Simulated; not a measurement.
Values are calculated unless marked as measured or tabulated.
All-electron atom: Cm3+ in [Rn] 5f6 7s0.5 7p0.5 (fractional occupations, a model configuration).

Level of theory: non-relativistic Kohn-Sham, PBEsol, spin-polarised, spherical densities, point nucleus; open shells are filled with parallel spins first (spin-orbit coupling, left out, can overturn this in heavy ions); relativity is left out, which matters for an element this heavy (a radial shooting solver on a logarithmic mesh with Libxc functionals).

Energy parts (hartree):
| part | energy |
|---|---|
| total | -28389.5066 |
| kinetic | 28383.6259 |
| electron-nucleus | -67237.7534 |
| Hartree | 10924.7675 |
| exchange-correlation | -460.1466 |

Orbitals (lengths in bohr, moments of r in powers of bohr):
orbital,occ.,eigenvalue (hartree),<1/r>
1s up,1,-4033.380,95.42
1s down,1,-4033.380,95.42
2s up,1,-706.7356,22.67
2s down,1,-706.7320,22.67
2p up,3,-684.8670,22.72
2p down,3,-684.8648,22.72
3s up,1,-181.5745,8.960
3s down,1,-181.5347,8.960
3p up,3,-170.7659,8.928
3p down,3,-170.7292,8.929
3d up,5,-150.5510,8.885
3d down,5,-150.5235,8.885
4s up,1,-47.75423,4.092
4s down,1,-47.73653,4.092
4p up,3,-42.68973,4.019
4p down,3,-42.67100,4.019
4d up,5,-33.22176,3.875
4d down,5,-33.19994,3.876
4f up,7,-20.04325,3.655
4f down,7,-20.01075,3.656
5s up,1,-11.49061,1.929
5s down,1,-11.35618,1.935
5p up,3,-9.47219,1.841
5p down,3,-9.33225,1.847
5d up,5,-5.90902,1.646
5d down,5,-5.75924,1.652
6s up,1,-2.56112,0.8487
6s down,1,-2.46613,0.8339
6p up,3,-1.95824,0.7652
6p down,3,-1.88013,0.7500
5f up,6,-1.75766,1.220
5f down,0,-1.61060,1.209
7s up,0.5,-0.84545,0.3748
7s down,0,-0.79450,0.3771
7p up,0.5,-0.68747,0.3326

The highest occupied level is 7p up at -18.707 eV. The configuration is held as typed, so some empty levels lie below it. The spin density at the nucleus is 10.18 e/bohr^3 (1s 0.01, 2s -0.46, 3s -0.94, 4s -0.06, 5s -4.01, 6s 5.11, 7s 10.53). Summed over all electrons, <r^2> = 63.07 bohr^2, which gives a Langevin (diamagnetic) susceptibility term of -50 x 10^-6 cm^3/mol. The density falls to 0.001 e/bohr^3 at r = 4.42 bohr. Virial ratio -V/T = 2.00021.

Timing: the run behind this took 0.38 s (wall time) on one thread (processor not recorded).
